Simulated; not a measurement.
Born–Oppenheimer molecular dynamics of BCl₂FH (5 atoms, charge 0, multiplicity 2). It starts at the highest image of a converged band. Of that band: Neighbouring images differ by up to 2.5 eV, so the band resolves the path poorly. A vibrational analysis at the climbing image gives 2 clearly imaginary modes (1395i, 583i cm⁻¹): a point of higher order. A lower path may pass nearby, or the ends, which weren't checked, may share the extra mode.

The calculation used UKS PBE0/def2-SVP.

| Property | Result |
| --- | --- |
| ensemble | NVE (velocity Verlet) |
| time step | 0.5 fs |
| steps asked | 200 |
| starting velocities drawn for | 300 K |
| seed | 3005 |

Frames 0.5 fs apart, positions in Å.

Velocities at 90 fs (Å/ps):

```
B 2.03 3.57 22.36
F 1.72 -2.23 -14.24
Cl -9.25 -0.30 -0.88
Cl 7.79 -0.15 -1.99
H -2.66 19.61 129.49
```

```xyz
5
Properties=species:S:1:pos:R:3 time_fs=90 energy_less_start_eV=-1.554 T=4309
B 0.045 -0.110 -0.311
F -0.015 -0.100 1.215
Cl 1.499 0.018 -0.927
Cl -1.498 0.021 -0.928
H -0.227 1.688 13.532
5
Properties=species:S:1:pos:R:3 time_fs=90.5 energy_less_start_eV=-1.654 T=4565
B 0.045 -0.108 -0.299
F -0.014 -0.101 1.208
Cl 1.494 0.018 -0.927
Cl -1.494 0.021 -0.929
H -0.228 1.698 13.597
5
Properties=species:S:1:pos:R:3 time_fs=91 energy_less_start_eV=-1.768 T=4861
B 0.045 -0.106 -0.285
F -0.013 -0.103 1.200
Cl 1.490 0.018 -0.928
Cl -1.490 0.021 -0.931
H -0.230 1.707 13.662
5
Properties=species:S:1:pos:R:3 time_fs=91.5 energy_less_start_eV=-1.895 T=5186
B 0.044 -0.104 -0.270
F -0.013 -0.104 1.192
Cl 1.486 0.018 -0.929
Cl -1.487 0.021 -0.932
H -0.231 1.717 13.726
5
Properties=species:S:1:pos:R:3 time_fs=92 energy_less_start_eV=-2.028 T=5527
B 0.043 -0.102 -0.253
F -0.011 -0.105 1.183
Cl 1.483 0.018 -0.930
Cl -1.483 0.021 -0.933
H -0.232 1.727 13.791
5
Properties=species:S:1:pos:R:3 time_fs=92.5 energy_less_start_eV=-2.160 T=5866
B 0.041 -0.100 -0.234
F -0.010 -0.106 1.174
Cl 1.480 0.017 -0.931
Cl -1.480 0.021 -0.934
H -0.234 1.737 13.856
5
Properties=species:S:1:pos:R:3 time_fs=93 energy_less_start_eV=-2.283 T=6181
B 0.038 -0.098 -0.215
F -0.009 -0.108 1.164
Cl 1.477 0.017 -0.932
Cl -1.476 0.021 -0.936
H -0.235 1.746 13.921
5
Properties=species:S:1:pos:R:3 time_fs=93.5 energy_less_start_eV=-2.385 T=6442
B 0.034 -0.096 -0.194
F -0.008 -0.109 1.154
Cl 1.474 0.017 -0.934
Cl -1.473 0.021 -0.938
H -0.236 1.756 13.985
5
Properties=species:S:1:pos:R:3 time_fs=94 energy_less_start_eV=-2.455 T=6621
B 0.030 -0.094 -0.172
F -0.007 -0.110 1.145
Cl 1.471 0.017 -0.935
Cl -1.470 0.021 -0.939
H -0.238 1.766 14.050
5
Properties=species:S:1:pos:R:3 time_fs=94.5 energy_less_start_eV=-2.480 T=6683
B 0.026 -0.091 -0.150
F -0.006 -0.112 1.135
Cl 1.469 0.017 -0.937
Cl -1.467 0.020 -0.941
H -0.239 1.776 14.115
5
Properties=species:S:1:pos:R:3 time_fs=95 energy_less_start_eV=-2.448 T=6598
B 0.022 -0.089 -0.127
F -0.004 -0.113 1.125
Cl 1.467 0.017 -0.939
Cl -1.464 0.020 -0.943
H -0.240 1.786 14.180
5
Properties=species:S:1:pos:R:3 time_fs=95.5 energy_less_start_eV=-2.350 T=6345
B 0.017 -0.086 -0.105
F -0.003 -0.115 1.116
Cl 1.465 0.017 -0.941
Cl -1.462 0.020 -0.944
H -0.242 1.796 14.244
```

Of the whole run (100 fs, mean temperature of the second half 4534 K): The conserved energy stayed within 1.3 meV per atom of its start (net change 0.16 meV per atom), so the integration is sound. The kinetic energy rose, since the run started high on the potential surface and went downhill. It ends in pieces (BCl2F + H), so much of that is their flight and rotation, not heat. A run of 0.1 ps of so small a system gives no equilibrium averages.

Time of the run: 5.7 min on 2 threads of Arm Neoverse V1 (shared host), peak memory 0.17 GiB.
